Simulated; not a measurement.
Harmonic frequencies (cm⁻¹) at PBE0-D4/def2-TZVP from the program: 225, 304, 469, 497, 630, 640, 711, 797, 867, 892, 952, 1051, 1102, 1139, 1242, 1280, 1443, 1478, 1495, 1599, 3264, 3283, 3290, 3698.

Q: Which molecule is it?
A. `Oc1cccs1`
B. `O=C1C=CC(=O)N1`
C. `O=C1OCCO1`
D. `Clc1ccc[nH]1`

A: D.

Wall-clock times of runs on species here: PBE0-D4/def2-TZVP vibrational analysis (4 runs), 2.2 to 4.4 min each. They ran on 4 threads of various Arm Neoverse processors (where recorded). Some shared hosts; development build.
